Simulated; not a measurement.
`C=C([SiH3])NC` + `O[SiH](O)Br` → `O[SiH](Br)O[SiH3]` + `C=CNC`  (ligand exchange at the Si–C bond)

Calculated with an electronic-structure code (gas phase, PBE0-D4/def2-TZVP geometries, no zero-point term in ΔE). CCSD(T)/CBS adds triple-zeta CCSD(T) − MP2 to the extrapolated MP2 energy (def2 sets, frozen cores). For Br outer-core shells are correlated without core-valence functions, which leaves a few kJ/mol of doubt a bond. Scalar relativity is left out up to krypton. Each species was taken in one conformer, which may not be the lowest.

```json
{"species": "`C=C([SiH3])NC`", "HF/CBS(def2) energy (Eh)": "-462.28522"}
{"species": "`O[SiH](O)Br`", "HF/CBS(def2) energy (Eh)": "-3013.14523"}
{"species": "`O[SiH](Br)O[SiH3]`", "HF/CBS(def2) energy (Eh)": "-3303.31159"}
{"species": "`C=CNC`", "HF/CBS(def2) energy (Eh)": "-172.17331"}
```

(1) Work out ΔE.

Largest T1 diagnostic among the species: 0.012.

Results:

(1) ΔE = (-3303.31159) + (-172.17331) − (-462.28522) − (-3013.14523) = -0.05445 Eh = -143.0 kJ/mol. CCSD(T)/CBS gives -111.4 kJ/mol.

In def2-TZVPP, CCSD(T) changes the Hartree–Fock value by +29.6 kJ/mol (the triples alone add +5.0 kJ/mol) and MP2 changes it by +29.2 kJ/mol. From PBE to PBE0 (25 % exact exchange), in def2-TZVPP and without D4, ΔE moves by −6.9 kJ/mol. The D4 term adds +3.8 kJ/mol with B3LYP and +1.9 kJ/mol with PBE0; it sums over pairs of atoms, weighted by their polarisabilities, and B3LYP, whose exchange is more repulsive, gets the larger term.

B3LYP here is the variant with VWN-RPA as its local correlation; programs differ in this.

Wall-clock times of runs on species here (7 to 14 atoms): PBE0-D4/def2-TZVPP single point (4 runs), 2.8 to 3.7 s each; PBE0-D4/def2-TZVP relaxation (4 runs), 26 s to 4.5 min each; PBE0-D4/def2-TZVP vibrational analysis (3 runs), 2.2 to 3 min each; CCSD(T)/def2-TZVPP single point (4 runs), 82 s to 4.8 min each. They ran on 2 to 4 threads of AMD EPYC 7B13 or Arm Neoverse V1 (where recorded). Some hosts were shared, and the program was a development build.
